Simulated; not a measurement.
C₃H₆O₃Sn, SMILES C#C[CH2][Sn]([OH])([OH])[OH] (connectivity only; charge and spin as stated), charge -1, multiplicity 2. Atoms are numbered in the order given.

```xyz
13

O     -0.6592     1.1582    -1.1983
Sn    -0.5640    -0.8840    -0.8158
O     -1.8974    -1.1771     0.7598
O     -2.0610    -1.1706    -2.2864
C      1.2051    -0.6636     1.0846
C      1.7969     0.6086     1.0004
C      2.2620     1.7340     0.8514
H      0.0172     1.6268    -0.6928
H     -2.7821    -1.1936     0.3738
H     -2.1865    -0.2889    -2.6650
H      0.4212    -0.8051     1.8347
H      1.8604    -1.5257     0.9352
H      2.6813     2.7132     0.7521
```
Charge -1, spin multiplicity 2.

Geometry: B3LYP-D3(BJ)/def2-SVPD. The def2 effective core potentials stand for the cores of Sn; spin–orbit coupling is left out. The values are those of a single conformer.

Two levels are set side by side: PBE-D3(BJ)/def2-SVPD and B3LYP-D3(BJ)/def2-SVPD. Each level has its own optimised geometry; the coordinates shown are those of the second. Differences are taken from unrounded values.

```tsv
quantity	B3LYP-D3(BJ)
mean bond length (Å)	1.370
bond O1–Sn2 (Å)	2.080
bond Sn2–O3 (Å)	2.085
bond Sn2–O4 (Å)	2.118
bond C5–C6 (Å)	1.406
bond C6–C7 (Å)	1.227
bond O1–H8 (Å)	0.966
bond O3–H9 (Å)	0.965
bond O4–H10 (Å)	0.968
bond C5–H11 (Å)	1.094
bond C5–H12 (Å)	1.093
bond C7–H13 (Å)	1.070
```

Question: What does PBE-D3(BJ) give, and how far is it from B3LYP-D3(BJ)? (An estimate is asked for; the answer gives what the named calculation found.)

Answer: 
```
quantity              PBE-D3(BJ)  PBE-D3(BJ) minus B3LYP-D3(BJ)
--------------------  ----------  -----------------------------
mean bond length (Å)       1.381                          0.011
bond O1–Sn2 (Å)            2.091                          0.012
bond Sn2–O3 (Å)            2.099                          0.014
bond Sn2–O4 (Å)            2.143                          0.025
bond C5–C6 (Å)             1.408                          0.003
bond C6–C7 (Å)             1.240                          0.013
bond O1–H8 (Å)             0.977                          0.011
bond O3–H9 (Å)             0.975                          0.010
bond O4–H10 (Å)            0.978                          0.010
bond C5–H11 (Å)            1.104                          0.010
bond C5–H12 (Å)            1.103                          0.009
bond C7–H13 (Å)            1.078                          0.008
```

GGA bonds tend to be longer and softer than those of functionals with exact exchange. Differences between two approximate levels are no errors against the true value.
